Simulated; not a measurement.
Ti(OPh)Me3 (C9H14OTi), relaxed as a singlet with RKS r2SCAN-D4/def2-SVP, starting from the GFN2-xTB geometry. Force threshold 0.03 eV/Å.

The restricted singlet is unstable towards broken spin symmetry in Hartree–Fock (as tested in another run); at r2SCAN-D4/def2-SVP this wasn't settled.

Start:

```xyz
25

Ti    0.259    0.162    1.538
O    -1.022    0.026    0.345
C    -0.932   -0.109   -0.970
C    -2.083   -0.153   -1.765
C    -1.981   -0.295   -3.136
C    -0.741   -0.394   -3.743
C     0.407   -0.352   -2.966
C     0.323   -0.212   -1.594
H    -3.047   -0.075   -1.281
H    -2.880   -0.328   -3.735
H    -0.667   -0.504   -4.814
H     1.377   -0.429   -3.436
H     1.223   -0.180   -0.972
C    -0.666    0.447    3.363
H     0.058    0.521    4.185
H    -1.345   -0.390    3.581
H    -1.263    1.370    3.348
C     1.510    1.799    1.286
H     1.606    2.399    2.205
H     1.098    2.461    0.505
H     2.529    1.519    0.972
C     1.399   -1.562    1.746
H     2.444   -1.428    1.421
H     0.968   -2.371    1.132
H     1.425   -1.922    2.787
```

| step | energy (eV) | largest force component (eV/Å) | SCF passes |
| --- | --- | --- | --- |
| 1 | -34705.9627 | 2.526 | 38 |
| 2 | -34706.1682 | 0.480 | 23 |
| 3 | -34706.1961 | 0.204 | 23 |
| 4 | -34706.2087 | 0.223 | 22 |
| 5 | -34706.2249 | 0.237 | 26 |
| 6 | -34706.2338 | 0.226 | 25 |
| 7 | -34706.2408 | 0.163 | 22 |
| 8 | -34706.2508 | 0.105 | 22 |
| 9 | -34706.2557 | 0.264 | 25 |
| 10 | -34706.2594 | 0.225 | 23 |
| 11 | -34706.2621 | 0.480 | 22 |
| 12 | -34706.2699 | 0.021 | 22 |
| 13 | -34706.2719 | 0.114 | 22 |
| 14 | -34706.2736 | 0.079 | 22 |
| 15 | -34706.2754 | 0.053 | 21 |
| 16 | -34706.2760 | 0.084 | 22 |
| 17 | -34706.2767 | 0.066 | 23 |
| 18 | -34706.2775 | 0.014 | 23 |
| 19 | -34706.2777 | 0.012 | 22 |
| 20 | -34706.2780 | 0.023 | 21 |

Force components are those of the run's own axes.

End:

```tsv
atom	x (Å)	y (Å)	z (Å)
Ti1	0.500	0.189	1.682
O2	-0.037	0.011	-0.009
C3	-0.411	-0.135	-1.291
C4	-1.775	-0.130	-1.626
C5	-2.157	-0.282	-2.960
C6	-1.194	-0.439	-3.963
C7	0.163	-0.443	-3.622
C8	0.561	-0.292	-2.293
H9	-2.514	-0.007	-0.830
H10	-3.221	-0.277	-3.218
H11	-1.500	-0.557	-5.007
H12	0.923	-0.565	-4.400
H13	1.617	-0.293	-2.008
C14	-1.120	0.418	2.943
H15	-0.722	0.662	3.947
H16	-1.697	-0.521	3.007
H17	-1.792	1.232	2.618
C18	1.724	1.839	1.870
H19	2.214	1.797	2.861
H20	1.117	2.762	1.811
H21	2.499	1.871	1.085
C22	1.558	-1.484	2.264
H23	2.493	-1.573	1.681
H24	0.960	-2.402	2.122
H25	1.811	-1.381	3.336
```

By distances, no bond broke or formed. The bond that changes most is Ti1–O2, from 1.76 to 1.78 Å (atoms count from 1).

The force fell under the threshold at step 12, but the optimiser went on and released 0.008 eV more. No frequencies were taken in this run, so the end may be a saddle point.

Run time 3.1 min (4 threads of Intel Xeon Platinum 8259CL on a shared host).
